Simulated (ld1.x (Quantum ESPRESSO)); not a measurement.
## Building the ultrasoft potential for germanium (LDA (PZ), scalar-relativistic).

The input file (ld1.x (Quantum ESPRESSO) 7.5):

```
&input
   title='Ge', zed=32., rel=1, dft='PZ', iswitch=3,
   config='[Ar] 3d10 4s2 4p0.5 4f-2',
   nld=4, rlderiv=2.00, eminld=-5.0, emaxld=5.0, deld=0.02
 /
 &inputp
   pseudotype=3, tm=.true., lloc=-1, rcloc=1.85,
   nlcc=.true., new_core_ps=.true., rcore=0.35,
   file_pseudopw='Ge.UPF', file_wfcaegen='ae.wfc', file_wfcncgen='nc.wfc', file_beta='beta', file_chi='chi', file_wfcusgen='us.wfc'
 /
8
4S  1  0   2.00   0.00  1.35  1.80  0.0
4S  1  0   0.00  -0.20  1.35  1.80  0.0
4P  2  1   0.50   0.00  1.45  1.85  0.0
4P  2  1   0.00  -0.35  1.45  1.85  0.0
3D  3  2  10.00   0.00  0.45  0.60  0.0
3D  3  2   0.00  -2.25  0.45  0.60  0.0
4F  4  3  -2.00   0.40  1.35  1.50  0.0
4F  4  3  -2.00   2.30  1.35  1.50  0.0
 &test
   configts(1)='3d10 4s2 4p0.5'
 /
```

Command:

```bash
ld1.x < Ge.in > Ge.out
```

The program printed (shortened: banner, matrices, multipoles, cross overlaps and the repeated all-electron block are left out):

```
Program LD1 v.7.5
     --------------------------- All-electron run ----------------------------

     Ge
     scalar relativistic calculation

     atomic number is 32.00
     dft =PZ   lsd =0 sic =0 latt =0  beta=0.20 tr2=1.0E-14
     Exchange-correlation= PZ
                           (   1   1   0   0   0   0   0)
     mesh =1207 r(mesh) = 100.41023 a.u. xmin = -7.00 dx = 0.01250
     1 Ry =  13.60569312 eV, c = 137.03599908

     n l     nl                  e(Ry)          e(Ha)          e(eV)
     1 0     1S 1( 2.00)      -805.2300      -402.6150    -10955.7120
     2 0     2S 1( 2.00)      -101.7102       -50.8551     -1383.8379
     2 1     2P 1( 6.00)       -89.1147       -44.5574     -1212.4675
     3 0     3S 1( 2.00)       -13.3843        -6.6922      -182.1032
     3 1     3P 1( 6.00)        -9.5363        -4.7682      -129.7483
     3 2     3D 1(10.00)        -3.2247        -1.6124       -43.8745
     4 0     4S 1( 2.00)        -1.8200        -0.9100       -24.7618
     4 1     4P 1( 0.50)        -1.1523        -0.5761       -15.6774

     final scf error:  9.5E-15 reached in  21 iterations

     Etot =   -4190.733200 Ry,   -2095.366600 Ha,  -57017.829886 eV

     Ekin =    4265.132376 Ry,    2132.566188 Ha,   58030.082243 eV
     Encl =  -10074.727599 Ry,   -5037.363800 Ha, -137073.652013 eV
     Eh   =    1771.167052 Ry,     885.583526 Ha,   24097.955376 eV
     Exc  =    -152.305029 Ry,     -76.152515 Ha,   -2072.215492 eV

     normalization and overlap integrals

     s(1S/1S) =  1.000000  <r> =   0.0471  <r2> =    0.0030  r(max) =   0.0309
     s(2S/2S) =  1.000000  <r> =   0.2104  <r2> =    0.0522  r(max) =   0.1754
     s(2P/2P) =  1.000000  <r> =   0.1839  <r2> =    0.0414  r(max) =   0.1418
     s(3S/3S) =  1.000000  <r> =   0.6254  <r2> =    0.4515  r(max) =   0.5402
     s(3P/3P) =  1.000000  <r> =   0.6477  <r2> =    0.4943  r(max) =   0.5402
     s(3D/3D) =  1.000000  <r> =   0.7339  <r2> =    0.6896  r(max) =   0.5012
     s(4S/4S) =  1.000000  <r> =   1.9775  <r2> =    4.4635  r(max) =   1.6850
     s(4P/4P) =  1.000000  <r> =   2.4121  <r2> =    6.6968  r(max) =   2.0072

     ------------------------ End of All-electron run ------------------------

     --------------------- Generating US pseudopotential ---------------------

      Generating local potential from pseudized AE potential:
      Matching radius rcloc =   1.8500

      Local pseudo, rcloc= 1.839 Estimated cut-off energy=     6.87 Ry

      Computing core charge for nlcc:

       r > 0.35 : true rho core
      Core charge pseudized with two Bessel functions
      Integrated core pseudo-charge :  11.86

      Wfc   4S  rcut= 1.362  Using Troullier-Martins method
      Wfc-us  4S rcutus= 1.794  Estimated cut-off energy=    14.12 Ry

      Wfc   4S  rcut= 1.362  Using Troullier-Martins method
      Wfc-us  4S rcutus= 1.794  Estimated cut-off energy=    17.20 Ry

      Wfc   4P  rcut= 1.432  Using Troullier-Martins method
      Wfc-us  4P rcutus= 1.839  Estimated cut-off energy=    21.72 Ry

      Wfc   4P  rcut= 1.432  Using Troullier-Martins method
      Wfc-us  4P rcutus= 1.839  Estimated cut-off energy=    22.93 Ry

      Wfc   3D  rcut= 0.454  Using Troullier-Martins method
      Wfc-us  3D rcutus= 0.597  Estimated cut-off energy=   314.74 Ry

      Wfc   3D  rcut= 0.454  Using Troullier-Martins method
      Wfc-us  3D rcutus= 0.597  Estimated cut-off energy=   317.33 Ry

      Wfc   4F  rcut= 1.362  Using Troullier-Martins method
      Wfc-us  4F rcutus= 1.506  Estimated cut-off energy=    62.38 Ry

      Wfc   4F  rcut= 1.362  Using Troullier-Martins method
      Wfc-us  4F rcutus= 1.506  Estimated cut-off energy=    64.13 Ry

     ------------------- End of pseudopotential generation -------------------

     Computing logarithmic derivative in   1.99478
     Computing logarithmic derivative in   1.99478
     Computing the partial wave expansion
     R is outside the sphere for l=    0 j= 0.00
     R is outside the sphere for l=    0 j= 0.00
     R is outside the sphere for l=    1 j= 0.00
     R is outside the sphere for l=    1 j= 0.00
     R is outside the sphere for l=    2 j= 0.00
     R is outside the sphere for l=    2 j= 0.00
     R is outside the sphere for l=    3 j= 0.00
     R is outside the sphere for l=    3 j= 0.00

     ---------------------- Testing the pseudopotential ----------------------

     Ge
     scalar relativistic calculation

     atomic number is 32.00   valence charge is 14.00
     dft =PZ   lsd =0 sic =0 latt =0  beta=0.20 tr2=1.0E-14
     mesh =1207 r(mesh) = 100.41023 xmin = -7.00 dx = 0.01250

     n l     nl             e AE (Ry)        e PS (Ry)    De AE-PS (Ry)
     3 2     3D   1(10.00)       -3.22471       -3.22471        0.00000
     1 0     4S   1( 2.00)       -1.81996       -1.81997        0.00000
     2 1     4P   1( 0.50)       -1.15227       -1.15227        0.00000

     eps = 3.9E-16  iter =  4

     Etot =   -4190.733200 Ry,   -2095.366600 Ha,  -57017.829886 eV
     Etotps =  -225.896161 Ry,    -112.948080 Ha,   -3073.473841 eV

     Ekin =     235.079290 Ry,     117.539645 Ha,    3198.416679 eV
     Encl =    -362.042869 Ry,    -181.021434 Ha,   -4925.844170 eV
     Ehrt =     156.390563 Ry,      78.195281 Ha,    2127.802003 eV
     Ecxc =     -69.611476 Ry,     -34.805738 Ha,    -947.112383 eV
     (Ecc =     -36.459966 Ry,     -18.229983 Ha,    -496.063108 eV)
     Epseu=    -185.711668 Ry,     -92.855834 Ha,   -2526.735970 eV

     ---------------------- End of pseudopotential test ----------------------
```

Generation and configuration tests took about 2.1 s on one core of a shared server CPU.
